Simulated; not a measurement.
C10H18 can be A, `CC1=CCC(C(C)C)CC1`, or B, `C1CC[C@H]2CCCC[C@H]2C1`.

Isolated molecules relaxed with PBE0-D4/def2-TZVP; ΔE leaves out vibrations. CBS: MP2 limit from def2 TZ/QZ plus the TZ coupled-cluster correction, frozen cores. Functionals use def2-TZVPP. B3LYP here is the variant with VWN-RPA as its local correlation; programs differ in this. Each species was taken in one conformer, which may not be the lowest.

**Question.** Which isomer does CCSD(T)/CBS put lower? Give the gap. (An estimate is asked.)

**Answer.** The program gave: B, by 10.3 kcal/mol.

**Question.** Give E(B) − E(A) in kcal/mol with B3LYP-D4, B2PLYP, r2SCAN-D4, CCSD(T)/def2-TZVPP, CCSD/def2-TZVPP, MP2/def2-TZVPP, PBE-D4. (An estimate is asked.)

**Answer.** Computed: B3LYP-D4 -6.9, B2PLYP -7.3, r2SCAN-D4 -9.4, CCSD(T)/def2-TZVPP -10.5, CCSD/def2-TZVPP -10.9, MP2/def2-TZVPP -12.0, PBE-D4 -9.3. None reverses the order clearly.

Largest T1 diagnostic: 0.009.

In def2-TZVPP, CCSD(T) changes the Hartree–Fock value by −4.3 kcal/mol (the triples alone add +0.4 kcal/mol) and MP2 changes it by −5.7 kcal/mol. From PBE to PBE0 (25 % exact exchange), in def2-TZVPP and without D4, E(B) − E(A) moves by −3.3 kcal/mol.

Wall times of runs on species here (28 atoms): PBE-D4/def2-TZVPP single point (2 runs), 8.5 to 10 s each; CCSD(T)/def2-TZVPP single point (2 runs), 2.8 min each. They ran on one NVIDIA H100 GPU, with 4 threads of AMD EPYC 7R13. The hosts and some GPUs were shared, so the times are rough. The program was a development build.
